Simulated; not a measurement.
Cs2+, configuration [Kr] 4d10 5s2 5p5. Calculated with a radial shooting solver on a logarithmic mesh with Libxc functionals: scalar-relativistic Kohn-Sham, PW91, spin-polarised, spherical densities, point nucleus; open shells are filled with parallel spins first (spin-orbit coupling, left out, can overturn this in heavy ions).

Local quantities along the radius. ELF = 1/(1 + alpha^2) is the electron localisation function; alpha = (tau - tau_W)/tau_unif compares the Pauli kinetic energy density with that of the uniform gas (summed over spins). tau is taken from the large components.

| r (bohr) | ELF | alpha |
|---|---|---|
| 0.001233 | 0.999 | 0.02370 |
| 0.001436 | 0.999 | 0.02395 |
| 0.001671 | 0.999 | 0.02440 |
| 0.001946 | 0.999 | 0.02508 |
| 0.002247 | 0.999 | 0.02598 |
| 0.002616 | 0.999 | 0.02725 |
| 0.003046 | 0.999 | 0.02893 |
| 0.003545 | 0.999 | 0.03114 |
| 0.004128 | 0.999 | 0.03403 |
| 0.004805 | 0.999 | 0.03783 |
| 0.005594 | 0.998 | 0.04289 |
| 0.006512 | 0.998 | 0.04970 |
| 0.007581 | 0.997 | 0.05905 |
| 0.008826 | 0.995 | 0.07215 |
| 0.01019 | 0.992 | 0.08982 |
| 0.01187 | 0.986 | 0.1171 |
| 0.01381 | 0.975 | 0.1586 |
| 0.01608 | 0.952 | 0.2233 |
| 0.01872 | 0.904 | 0.3263 |
| 0.02179 | 0.807 | 0.4895 |
| 0.02537 | 0.649 | 0.7358 |
| 0.02954 | 0.472 | 1.058 |
| 0.03439 | 0.352 | 1.358 |
| 0.04003 | 0.321 | 1.453 |
| 0.0466 | 0.381 | 1.274 |
| 0.05382 | 0.505 | 0.9905 |
| 0.06266 | 0.645 | 0.7412 |
| 0.07294 | 0.733 | 0.6040 |
| 0.08492 | 0.747 | 0.5821 |
| 0.09886 | 0.677 | 0.6901 |
| 0.1151 | 0.519 | 0.9637 |
| 0.134 | 0.362 | 1.327 |
| 0.156 | 0.334 | 1.413 |
| 0.1816 | 0.456 | 1.092 |
| 0.2114 | 0.638 | 0.7526 |
| 0.2441 | 0.744 | 0.5871 |
| 0.2842 | 0.752 | 0.5736 |
| 0.3309 | 0.617 | 0.7873 |
| 0.3852 | 0.322 | 1.451 |
| 0.4484 | 0.193 | 2.043 |
| 0.522 | 0.361 | 1.330 |
| 0.6077 | 0.664 | 0.7112 |
| 0.7075 | 0.767 | 0.5504 |
| 0.8236 | 0.723 | 0.6197 |
| 0.9588 | 0.552 | 0.9006 |
| 1.116 | 0.337 | 1.402 |
| 1.289 | 0.272 | 1.634 |
| 1.501 | 0.414 | 1.190 |
| 1.747 | 0.664 | 0.7107 |
| 2.034 | 0.788 | 0.5189 |
| 2.368 | 0.783 | 0.5270 |
| 2.756 | 0.671 | 0.7000 |
| 3.209 | 0.437 | 1.134 |
| 3.736 | 0.177 | 2.155 |
| 4.349 | 0.042 | 4.756 |
| 5.063 | 0.006 | 13.00 |
| 5.847 | 0.001 | 42.68 |
| 6.807 | 0.000 | 192.8 |

On this mesh the ELF has minima near r = 0.040, 0.16, 0.45, 1.3 bohr, which separate the shells, and maxima near 0.085 (0.75), 0.28 (0.75), 0.71 (0.77), 2.0 (0.79).

Cost: the run behind this took 0.24 s (wall time) on one thread of Arm Neoverse V2. The host was shared, so the time is rough.
